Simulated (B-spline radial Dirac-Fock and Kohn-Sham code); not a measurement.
# Ra⁺: photoemission with 40.3 eV photons

System: Ra⁺ in the configuration 1s2 2s2 2p6 3s2 3p6 3d10 4s2 4p6 4d10 4f14 5s2 5p6 5d10 6s2 6p6 6d1 (not the ground configuration).

Calculated with a radial B-spline solver, using Dirac-Hartree-Slater photoionisation with all multipoles and Dirac-Fock thresholds. The asymmetry parameter β is from the dipole term alone. Kinetic energies are from the vacuum level. Open shells are spread statistically over j, without multiplet splitting.

```tsv
subshell	electrons	binding (eV)	kinetic (eV)	σ (kb)	β
6p1/2	2	29.56	10.74	2610	1.93
6p3/2	4	23.59	16.71	2050	1.88
6d3/2	0.4	7.84	32.46	165	1.02
6d5/2	0.6	7.73	32.57	210	1.25
```

Branching ratios of the spin-orbit partners (statistical value in brackets): 6p 0.79 (2.00), 6d 1.27 (1.50).

At such low photon energies correlation between channels can change these cross sections by tens of per cent.
